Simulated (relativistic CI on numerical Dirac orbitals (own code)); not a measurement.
**At59+: sensitivity of the levels to the model**

Base calculation: Dirac-Coulomb-Breit CI, KLI orbitals optimised for each configuration, model QED, unscaled Slater integrals.

Configurations in the expansion (outside the closed core [Ne]): 3s²3p⁶3d⁸, 3s²3p⁵3d⁹, 3s²3p⁴3d¹⁰, 3s3p⁶3d⁹, 3p⁶3d¹⁰, 3s3p⁵3d¹⁰, 3s²3p⁶3d⁷4s, 3s²3p⁶3d⁷4p, 3s²3p⁴3d⁹4s, 3s²3p⁶3d⁷4d, 3s²3p⁴3d⁹4p, 3s²3p⁵3d⁸4s, 3s²3p⁶3d⁷4f, 3s²3p⁴3d⁹4d, 3s²3p⁵3d⁸4p, 3s3p⁵3d⁹4s, 3s3p⁵3d⁹4p, 3s²3p⁶3d⁶4s², 3s²3p⁵3d⁸4d, 3s²3p⁶3d⁶4s4p, 3s3p⁵3d⁹4d, 3s3p⁶3d⁸4s, 3s²3p⁵3d⁸4f, 3p⁶3d⁹4s, 3s²3p⁶3d⁷5s, 3s²3p⁶3d⁶4p², 3s²3p⁶3d⁶4s4d, 3s3p⁶3d⁸4p, 3s²3p⁶3d⁷5p, 3p⁶3d⁹4p, 3s²3p⁵3d⁷4s², 3s²3p⁶3d⁶4p4d, 3s²3p⁶3d⁷5d, 3s²3p⁶3d⁷5f, 3p⁶3d⁹4d, 3s²3p⁵3d⁷4s4p. Levels of other configurations are missing.

The lowest level and the first level of each name with at least 55 % of one term (blank where a level has no safe partner in the second run):

```
         Level  Base (eV)  Shift (eV)
 3s²3p⁶3d⁸ ³F4       0.00        0.00
 3s²3p⁶3d⁸ ³F3     128.79       -0.07
 3s²3p⁶3d⁸ ¹G4     146.13       +0.01
 3s²3p⁶3d⁸ ³P1     147.09       -0.06
 3s²3p⁶3d⁸ ³F2     266.15       -0.03
3s²3p⁵3d⁹ ³F°4     568.07       -0.57
3s²3p⁵3d⁹ ³D°3     599.18       +0.26
3s²3p⁵3d⁹ ¹P°1     612.48       +1.29
3s²3p⁵3d⁹ ³P°0     724.48       +0.27
3s²3p⁵3d⁹ ³F°3     726.44       -0.27
3s²3p⁴3d¹⁰ ³P2    1173.39       +2.22
3s²3p⁴3d¹⁰ ¹S0    1199.33       +1.96
3s²3p⁵3d⁹ ³F°2    1324.97       -0.34
  3s3p⁶3d⁹ ³D3    1504.60
```

At this charge energies of transitions that change n are usually good to better than 1 %, and those within a shell (Δn = 0) to a few per cent.

(1) One thing was changed in a second run, which moved the levels as shown. Which?
A. only the first 3 configurations
B. QED terms removed
C. Breit term removed

Answers

(1) A. Only the first 3 configurations. With fewer configurations the levels that remain lose their mixing partners.

LS names give the leading component of a level, which can be under half, so a name can repeat, a term be missing and a line seem to break the LS rules.

Timing: of two timed runs behind this, the shorter took 0.14 s of wall time and the longer 12 s, on one thread (processor not recorded).
